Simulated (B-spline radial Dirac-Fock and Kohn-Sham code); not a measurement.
# Ionisation of each subshell: Am⁶⁶⁺

System: americium as Am⁶⁶⁺, [Ar] 3d10 4s1; nuclear rms radius 5.9048 fm (A = 243).

Input file task.json (cfg lists n, l and occupation; rrms is the nuclear radius in fm):

```json
{"items": [{
  "Z": 95,
  "q": 66,
  "cfg": [[1, 0, 2], [2, 0, 2], [2, 1, 6], [3, 0, 2], [3, 1, 6], [3, 2, 10], [4, 0, 1]],
  "A": 243,
  "rrms": 5.9048,
  "do": ["binding"]
}]}
```

Command: `python xray_run.py task.json out`

Level of theory: ΔSCF Dirac-Fock with Breit, self-energy and vacuum polarisation, finite nucleus, configuration average; a radial atomic solver. Correlation energy is missing from these numbers. Energies are counted from the vacuum level. Not every subshell is listed.

All terms are in eV, carry their sign (relaxation lowers the binding energy) and add up to the binding energy; ⟨r⟩ is the mean radius of the orbital in the initial state.

```
subshell  −ε (Koopmans)  relaxation    Breit      QED  binding energy  ⟨r⟩ (bohr)
      1s       130252.4      -62.20  -534.42  -288.23        129367.5       0.013
      2s        28238.1      -23.11   -68.97   -49.12         28096.9       0.054
   2p1/2        27404.6      -26.51  -113.30    -4.84         27259.9       0.043
   2p3/2        22879.2      -20.83   -59.43    -6.80         22792.2       0.054
   3p1/2         9832.3       -4.37   -25.57    -1.68          9800.7       0.129
   3p3/2         8720.4       -3.13   -13.08    -2.08          8702.1       0.146
   3d3/2         8172.5       -4.68   -11.96     0.61          8156.5       0.125
   3d5/2         7948.9       -4.11    -8.31     0.07          7936.5       0.131
      4s         5057.3       -0.29    -5.57    -4.22          5047.3       0.271
```

For the deepest level, K (1s), the Breit terms make up -0.413 % of the binding energy, QED -0.223 % and orbital relaxation -0.048 %.

Spin-orbit splittings: 2p 4467.7 eV, 3p 1098.6 eV, 3d 220.0 eV.

Going to the tabulated ground configuration of the next ion removes an electron from N1 (4s), computed at 5047.3 eV. NIST lists 5050 ± 40 eV as the ionisation energy of this species (theoretical), +2.73 eV from the computed value, within the stated uncertainty.
